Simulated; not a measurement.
Reactions of Ge3H14Si3, SMILES `[SiH3][GeH2][SiH2][GeH2][SiH2][GeH3]`.

Program: an electronic-structure code. Geometries: PBE0-D4/def2-TZVP. ΔE: electronic, gas phase. CCSD(T)/CBS adds triple-zeta CCSD(T) − MP2 to the extrapolated MP2 energy (def2 sets, frozen cores). This one scheme is used for every species. For Ge outer-core shells are correlated without core-valence functions, which leaves a few kJ/mol of doubt a bond. Scalar relativity is left out up to krypton. Each species was taken in one conformer, which may not be the lowest.

```
                                                                                                                                             reaction  HF/CBS(def2) (kcal/mol)  CCSD(T)/CBS(def2) (kcal/mol)
                                              `[SiH3][GeH2][SiH2][GeH2][SiH2][GeH3]` + `C1=CN1` → `[GeH3][N]1C=C1` + `[SiH3][GeH2][SiH2][GeH2][SiH3]`                      5.7                          10.0
                                    `[SiH3][GeH2][SiH2][GeH2][SiH2][GeH3]` + `[GeH3][GeH3]` → `[SiH3][GeH2][SiH2][GeH2][GeH3]` + `[GeH3][SiH2][GeH3]`                     -1.1                           0.6
                                                        `[SiH3][GeH2][SiH2][GeH2][SiH2][GeH3]` + GeH₄ → `[GeH3][SiH2][GeH2][SiH2][GeH2][GeH3]` + SiH₄                     -4.0                          -3.9
                             `[SiH3][GeH2][SiH2][GeH2][SiH2][GeH3]` + `[OH][GeH2][SiH3]` → `[SiH3][O][GeH2][SiH3]` + `[GeH3][SiH2][GeH2][SiH2][GeH3]`                    -27.9                         -18.4
                       `[SiH3][GeH2][SiH2][GeH2][SiH2][GeH3]` + `FC(F)[SiH2][SiH3]` → `F[CH](F)[GeH2][SiH3]` + `[SiH3][SiH2][SiH2][GeH2][SiH2][GeH3]`                      5.4                           5.1
                                 `[SiH3][GeH2][SiH2][GeH2][SiH2][GeH3]` + `BS[CH](F)[GeH3]` → `BSC(F)[SiH3]` + `[GeH3][SiH2][GeH2][SiH2][GeH2][GeH3]`                     -6.4                          -5.2
                            `[SiH3][GeH2][SiH2][GeH2][SiH2][GeH3]` + `OC[SiH2][SiH3]` → `O[CH2][GeH2][SiH3]` + `[SiH3][SiH2][SiH2][GeH2][SiH2][GeH3]`                      5.1                           5.3
                                         `[SiH3][GeH2][SiH2][GeH2][SiH2][GeH3]` + `[SH][GeH3]` → `[GeH3][S][GeH3]` + `[SiH3][GeH2][SiH2][GeH2][SiH3]`                    -10.4                          -5.8
`[SiH3][GeH2][SiH2][GeH2][SiH2][GeH3]` + `[SiH3][SiH2][SiH2][SiH2][GeH3]` → `[GeH3][SiH2][GeH2][SiH2][GeH3]` + `[SiH3][SiH2][SiH2][SiH2][GeH2][SiH3]`                      0.2                           0.0
                                    `[SiH3][GeH2][SiH2][GeH2][SiH2][GeH3]` + `B[N](C)[GeH3]` → `[GeH3][SiH2][GeH2][SiH2][GeH2][GeH3]` + `BN(C)[SiH3]`                    -13.7                         -12.4
```

Largest T1 diagnostic: 0.014, for `BSC(F)[SiH3]`.

Wall-clock times of runs on species here (5 to 20 atoms): PBE0-D4/def2-TZVP relaxation (26 runs), 2 to 91 s each on 2 to 6 threads, plus one NVIDIA H100 GPU for 10 of the runs; PBE0-D4/def2-TZVP vibrational analysis (12 runs), 9 s to 3.8 min each on 2 to 4 threads, plus one NVIDIA H100 GPU for one of the runs. They ran on various AMD EPYC, Arm Neoverse and Intel Xeon processors (where recorded). Some hosts and some GPUs were shared, so the times are rough. The program was a development build.
